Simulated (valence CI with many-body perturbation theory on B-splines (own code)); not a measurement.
**Pa20+: what the settings do**

Computed by valence CI with perturbative core correlation (CI+MBPT): three valence electrons over a frozen Dirac-Fock core [Xe] 4f14, radial functions for each j: 6 s, 6 p, 5 d, 5 f, 1 g, with the one-electron correlation potential Σ1, the two-electron term Σ2, the three-electron term Σ3, Breit, model QED; selected CI, second order for the rest, scaled by the run's own slope (own B-spline code, finite nucleus).

No measured spectrum was set against this ion. As an estimate, terms of the open shell hold to 2 to 4 % of their energy, and close levels can change places. Only levels of the ground parity were solved; by the run's estimate the other parity begins above the list, which can be wrong where configurations are misplaced.

The reference run has the lowest level (5d3/2^3) J=3/2 and an ionisation energy of 489.272 eV. Its largest variational space holds 2396 state functions.

Levels are named by their leading jj configuration (3d3/2^4 stands for four electrons in 3d with j = 3/2), which in mixed levels can hold well under half, so a name can repeat and another be missing. Letters in brackets count levels of one name in rising energy.

Changed runs:
A. Breit term on → off; QED terms on → off
B. core polarisation of operators on → off
C. correlating orbitals by l 3 3 3 3 1 → 5 5 2 0 2
D. logarithmic knot step 0.27 → 1.1 (bad on purpose)

Excitation energies of the reference run in cm⁻¹, and shifts in cm⁻¹:

```tsv
Level	Reference	A	B	C	D
(5d3/2^2 5d5/2) J=5/2 [a]	62655	+1041	0	-45	+7847
(5d3/2^2 5d5/2) J=3/2	73277	+973	0	-41	+7649
(5d3/2^2 5d5/2) J=7/2	79648	+1157	0	-29	+8154
(5d3/2^2 5d5/2) J=9/2	81543	+1158	0	-28	+7944
(5d3/2^2 5d5/2) J=1/2	81868	+1013	0	-37	+7805
(5d3/2^2 5d5/2) J=5/2 [b]	116675	+1141	0	+41	+8809
(5d3/2 5d5/2^2) J=7/2 [a]	141919	+2060	0	-36	+15597
(5d3/2 5d5/2^2) J=9/2	149271	+2182	0	-45	+15986
(5d3/2 5d5/2^2) J=3/2 [a]	156738	+2016	0	-4.0	+15801
(5d3/2 5d5/2^2) J=1/2	161354	+2044	0	-26	+15959
(5d3/2 5d5/2^2) J=5/2 [a]	165443	+1952	0	-4.0	+15087
(5d3/2 5d5/2^2) J=11/2	166043	+2236	0	-32	+15979
Ionisation energy (eV)	489.272	+0.247	0	-0.013	+3.346
```

No effect on these energies: B.

Run times: 5 timed runs behind this took 46 to 94 s of wall time each (median 83 s), on one thread of Arm Neoverse N1. The hosts were shared, so the times are rough.
